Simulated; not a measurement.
Results at the PBE0-D4/def2-TZVP geometry: LUMO energy (ωB97M-V/def2-TZVPP) -0.63 eV; HOMO energy (B3LYP/def2-TZVPP) -8.55 eV; LUMO energy (PBE0/def2-TZVPP) -2.54 eV.

Each molecule was computed in one conformer, which needn't be the lowest.

(1) Which molecule gave them?
A. `[Cl][InH2]`
B. `[OH][In]([SH])[Br]`
C. `[OH][In]([F])[O][SiH3]`
D. `C[O][In]([F])[SH]`

Results:

(1) C. The others give `[Cl][InH2]`: -0.46, -7.96, -1.98; `[OH][In]([SH])[Br]`: -0.29, -7.77, -2.17; `C[O][In]([F])[SH]`: -0.22, -7.63, -2.14.

B3LYP here is the variant with VWN-RPA as its local correlation; programs differ in this.

Wall times of runs on species here: PBE0-D4/def2-TZVP vibrational analysis (3 runs), 5.5 s to 2.5 min each. They ran on 4 threads of Arm Neoverse V1 or Intel Xeon at 2.8 GHz. Shared hosts; development build.
